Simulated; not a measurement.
Reactions of `O[SiH2][SiH2][ZnH]`.

Calculated with an electronic-structure code (gas phase, PBE0-D4/def2-TZVP geometries, no zero-point term in ΔE). CCSD(T)/CBS adds triple-zeta CCSD(T) − MP2 to the extrapolated MP2 energy (def2 sets, frozen cores). This one scheme is used for every species. Functionals use def2-TZVPP. Scalar relativity is left out up to krypton. Each species was taken in one conformer, which may not be the lowest.

| reaction | r2SCAN-D4 (kJ/mol) |
| --- | --- |
| `O[SiH2][SiH2][ZnH]` + `O[SiH2]F` → `F[SiH2][O][ZnH]` + `O[SiH2][SiH3]` | -50 |
| `O[SiH2][SiH2][ZnH]` + `NCOCO` → `NC[O][ZnH]` + `OC[SiH2][SiH2]O` | -42 |
| `O[SiH2][SiH2][ZnH]` + PH₃ → `O[SiH2][SiH2]P` + `[ZnH2]` | 6 |
| `O[SiH2][SiH2][ZnH]` + CH₃OH → `CO[SiH2][SiH2]O` + `[ZnH2]` | -44 |
| `O[SiH2][SiH2][ZnH]` + H₂S → `O[SiH2][SiH2]S` + `[ZnH2]` | -28 |
| `O[SiH2][SiH2][ZnH]` + `BS` → `B[S][ZnH]` + `O[SiH2][SiH3]` | -62 |
| `O[SiH2][SiH2][ZnH]` + `CCl` → `Cl[CH2][ZnH]` + `O[SiH2][SiH3]` | 53 |
| `O[SiH2][SiH2][ZnH]` + `BNC` → `B[N](C)[ZnH]` + `O[SiH2][SiH3]` | 13 |
| `O[SiH2][SiH2][ZnH]` + CH₃SH → `C[S][ZnH]` + `O[SiH2][SiH3]` | -55 |
| `O[SiH2][SiH2][ZnH]` + `OC(F)F` → `FC(F)[O][ZnH]` + `O[SiH2][SiH3]` | -45 |

Q: Give the CCSD(T)/CBS values in the same order. (An estimate is asked.)

A: Computed: -56, -48, 9, -45, -25, -67, 49, 9, -58, -48 kJ/mol.

Largest T1 diagnostic: 0.017, for `B[S][ZnH]`.

Wall times of runs on species here (3 to 13 atoms): PBE0-D4/def2-TZVPP single point (24 runs), 0.25 to 7 s each on 2 to 4 threads, plus one NVIDIA H100 GPU for one of the runs; PBE0-D4/def2-TZVP vibrational analysis (19 runs), 2.9 s to 3.7 min each on 2 to 4 threads. They ran on various AMD EPYC, Arm Neoverse and Intel Xeon processors (where recorded). Some hosts and some GPUs were shared, so the times are rough. The program was a development build.
